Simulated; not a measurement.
Results of a calculation; reference values are marked as such.
The neptunium ion Np59+, 34 electrons, occupied as [Ar] 3d10 4s2 4p4 (the NIST ground configuration). Level of theory: Dirac Kohn-Sham, relativistic LDA (MacDonald-Vosko exchange, VWN5 correlation), spin-unpolarised, spherical densities, finite nucleus; open shells fill j = l - 1/2 first; Fermi nuclear charge, rms radius 5.7436 fm (a radial shooting solver on a logarithmic mesh with Libxc functionals).

Unscreened Slater integrals over Kohn-Sham orbitals (eV). Large and small components are both included.

integral,value
"F0(4p3/2,4p3/2)",80.200
"F2(4p3/2,4p3/2)",41.202
"F0(4p3/2,4p1/2)",83.441
"G2(4p3/2,4p1/2)",40.434
"F0(4p3/2,4s1/2)",82.667
"G1(4p3/2,4s1/2)",54.080
"F0(4p3/2,3d5/2)",101.55
"F2(4p3/2,3d5/2)",29.923
"G1(4p3/2,3d5/2)",9.5232
"G3(4p3/2,3d5/2)",9.7407
"F0(4p1/2,4p1/2)",87.382
"F0(4p1/2,4s1/2)",86.398
"G1(4p1/2,4s1/2)",56.754
"F0(4p1/2,3d5/2)",108.75
"G3(4p1/2,3d5/2)",11.126
"F0(4s1/2,4s1/2)",85.544
"F0(4s1/2,3d5/2)",106.51
"G2(4s1/2,3d5/2)",10.551
"F0(3d5/2,3d5/2)",182.13
"F2(3d5/2,3d5/2)",93.749
"F4(3d5/2,3d5/2)",60.543

Time and hardware: the run behind this needed 0.08 s on one thread (processor not recorded).
